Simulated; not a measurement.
Neutral radium, configuration [Rn] 7s2 (the NIST ground configuration).

Calculated with a radial shooting solver on a logarithmic mesh with Libxc functionals: Dirac Kohn-Sham, BLYP, spin-unpolarised, spherical densities, point nucleus.

Energy parts (hartree):
| part | energy |
|---|---|
| total | -25051.4920 |
| kinetic | 30053.8800 |
| electron-nucleus | -64113.6346 |
| Hartree | 9451.1943 |
| exchange-correlation | -442.9317 |

Orbitals (lengths in bohr, moments of r in powers of bohr; r(90%) holds 90 % of the orbital's charge):
| orbital | occ. | eigenvalue (hartree) | r(90%) | <1/r> | small-component weight |
|---|---|---|---|---|---|
| 1s1/2 | 2 | -3823.100 | 0.0268 | 113.8 | 1.15e-01 |
| 2s1/2 | 2 | -701.8372 | 0.0953 | 28.49 | 2.69e-02 |
| 2p1/2 | 2 | -675.6374 | 0.0829 | 28.40 | 2.70e-02 |
| 2p3/2 | 4 | -562.5422 | 0.0957 | 21.65 | 2.32e-02 |
| 3s1/2 | 2 | -174.0316 | 0.232 | 10.40 | 9.16e-03 |
| 3p1/2 | 2 | -162.1726 | 0.224 | 10.30 | 9.11e-03 |
| 3p3/2 | 4 | -136.4281 | 0.248 | 8.523 | 8.00e-03 |
| 3d3/2 | 4 | -117.3975 | 0.223 | 8.426 | 7.89e-03 |
| 3d5/2 | 6 | -112.0617 | 0.229 | 8.052 | 7.60e-03 |
| 4s1/2 | 2 | -42.66536 | 0.492 | 4.445 | 3.26e-03 |
| 4p1/2 | 2 | -37.40527 | 0.498 | 4.332 | 3.16e-03 |
| 4p3/2 | 4 | -30.85040 | 0.548 | 3.719 | 2.73e-03 |
| 4d3/2 | 4 | -22.40000 | 0.561 | 3.533 | 2.52e-03 |
| 4d5/2 | 6 | -21.18330 | 0.577 | 3.402 | 2.42e-03 |
| 4f5/2 | 6 | -10.12083 | 0.602 | 3.112 | 2.07e-03 |
| 4f7/2 | 8 | -9.81836 | 0.610 | 3.062 | 2.03e-03 |
| 5s1/2 | 2 | -8.85743 | 1.04 | 1.929 | 9.85e-04 |
| 5p1/2 | 2 | -6.90313 | 1.10 | 1.814 | 8.94e-04 |
| 5p3/2 | 4 | -5.46344 | 1.21 | 1.589 | 7.53e-04 |
| 5d3/2 | 4 | -2.63678 | 1.44 | 1.351 | 5.66e-04 |
| 5d5/2 | 6 | -2.43280 | 1.48 | 1.303 | 5.36e-04 |
| 6s1/2 | 2 | -1.26823 | 2.39 | 0.7854 | 2.17e-04 |
| 6p1/2 | 2 | -0.75251 | 2.78 | 0.6798 | 1.65e-04 |
| 6p3/2 | 4 | -0.54550 | 3.18 | 0.5882 | 1.28e-04 |
| 7s1/2 | 2 | -0.11513 | 6.97 | 0.2643 | 2.59e-05 |

The highest occupied level is 7s1/2 at -3.133 eV. Summed over all electrons, <r^2> = 110.1 bohr^2, which gives a Langevin (diamagnetic) susceptibility term of -87.2 x 10^-6 cm^3/mol.

Time and hardware: the run behind this took 0.2 s (wall time) on one thread (processor not recorded).
